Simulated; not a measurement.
A set of 12 reactions (group exchange), with CCSD(T)/CBS values in kJ/mol:

```csv
reaction,ΔE
`C[CH2][Al]([SiH3])[Cl]` + `CC[O][SnH3]` → `[SiH3][Al]([Cl])[SnH3]` + `CCOCC`,31.6
`[Cl][In]([Cl])[Cl]` + `CNC(C)=O` → `C[NH][In]([Cl])[Cl]` + `CC(=O)Cl`,148.4
`CC[O][InH][CH3]` + `CCS` → `[CH3][InH][SH]` + `CCOCC`,-37.4
`O=C([SeH])O[SiH3]` + `N=C=CF` → `N=C=C(F)[SeH]` + `O=CO[SiH3]`,13.9
`CB(N)N` + `CC(=O)O` → `NBN` + `CCC(=O)O`,38.4
`[SbH2][TeH]` + `CC[SeH]` → `CC([SeH])[TeH]` + `[SbH3]`,114.7
`O[SiH2][SiH2]CCl` + `CC=S` → `CC(=S)CCl` + `O[SiH2][SiH3]`,10.5
`N[SiH](O)O` + `N[SiH](F)Br` → `N[SiH](F)[Si](N)(O)O` + HBr,117.9
`BOC(F)Cl` + `C=S` → `FC(Cl)C=S` + `BO`,-36.3
`FBC[SiH3]` + BH₃ → `BBC[SiH3]` + H–F,147.2
`[SeH][SiH]1BO1` + `[F][InH][Cl]` → `[F][In]([Cl])[SeH]` + `B1O[SiH2]1`,-34.2
`CC[O][InH][CH3]` + `C#CCC[SiH3]` → `[CH3][InH][CH2][SiH3]` + `C#CCOCC`,81.3
```

Gas-phase electronic energies from the program, PBE0-D4/def2-TZVP geometries. CBS: MP2 limit from def2 TZ/QZ plus the TZ coupled-cluster correction, frozen cores. This one scheme is used for every species. DFT in def2-TZVPP. B3LYP here is the variant with VWN-RPA as its local correlation; programs differ in this. Elements past krypton have def2 core potentials. For Br, In, Sb, Se, Sn, Te outer-core shells are correlated without core-valence functions, which leaves a few kJ/mol of doubt a bond. Scalar relativity is left out up to krypton. One conformer a species, not always the lowest.

**Question.** Give the mean, mean absolute and largest difference (level minus CCSD(T)/CBS, kJ/mol) for: r2SCAN-D4, PBE0-D4, ωB97X-V, B2PLYP, PBE, r2SCAN, PBE0, B3LYP, HF/def2-TZVPP, SCS-MP2/def2-TZVPP, MP2/def2-QZVPP, SCS-MP2/def2-QZVPP, HF/CBS(def2), CCSD/CBS(def2). (Estimate.)

**Answer.** The program gave:
```json
{"level": "r2SCAN-D4", "mean": "0.3", "mean absolute": "3.9", "largest": "7.2"}
{"level": "PBE0-D4", "mean": "-2.3", "mean absolute": "7.1", "largest": "-15.1"}
{"level": "ωB97X-V", "mean": "0.5", "mean absolute": "4.6", "largest": "11.0"}
{"level": "B2PLYP", "mean": "1.3", "mean absolute": "3.0", "largest": "11.7"}
{"level": "PBE", "mean": "-3.4", "mean absolute": "6.0", "largest": "-17.0"}
{"level": "r2SCAN", "mean": "0.6", "mean absolute": "4.0", "largest": "8.0"}
{"level": "PBE0", "mean": "-1.6", "mean absolute": "7.2", "largest": "-16.4"}
{"level": "B3LYP", "mean": "1.3", "mean absolute": "5.3", "largest": "14.9"}
{"level": "HF/def2-TZVPP", "mean": "6.8", "mean absolute": "15.7", "largest": "38.4"}
{"level": "SCS-MP2/def2-TZVPP", "mean": "0.0", "mean absolute": "3.9", "largest": "14.1"}
{"level": "MP2/def2-QZVPP", "mean": "0.5", "mean absolute": "3.5", "largest": "9.4"}
{"level": "SCS-MP2/def2-QZVPP", "mean": "1.1", "mean absolute": "3.3", "largest": "10.8"}
{"level": "HF/CBS(def2)", "mean": "7.5", "mean absolute": "15.4", "largest": "37.7"}
{"level": "CCSD/CBS(def2)", "mean": "1.0", "mean absolute": "2.1", "largest": "5.9"}
```

The largest T1 diagnostic in the set is 0.017, for `B1O[SiH2]1` (customary mark 0.02).

CCSD(T)/CBS is a level of theory with its own doubt, and the functionals carry their triple-zeta basis error, so these figures describe this set and don't rank the functionals.

Wall times of runs on species here (2 to 15 atoms): PBE0-D4/def2-TZVPP single point (46 runs), 0.15 to 8.5 s each on 2 to 4 threads, plus one NVIDIA H100 GPU for 2 of the runs; r2SCAN-D4/def2-TZVPP single point (46 runs), 0.5 to 9 s each on 2 to 4 threads, plus one NVIDIA H100 GPU for 2 of the runs; CCSD(T)/def2-QZVPP single point (8 runs), 0.75 to 37 s each on 2 threads, plus one NVIDIA H100 GPU for 2 of the runs; MP2/def2-QZVPP single point (38 runs), 3.3 to 38 s each on 2 to 4 threads, plus one NVIDIA H100 GPU for 2 of the runs; CCSD(T)/def2-TZVPP single point (46 runs), 0.25 s to 13 min each on 2 to 4 threads, plus one NVIDIA H100 GPU for 6 of the runs; PBE0-D4/def2-TZVP vibrational analysis (39 runs), 1.2 s to 4.3 min each on 2 to 4 threads, plus one NVIDIA H100 GPU for one of the runs. They ran on various AMD EPYC, Arm Neoverse and Intel Xeon processors (where recorded). Some hosts and some GPUs were shared, and the program was a development build.
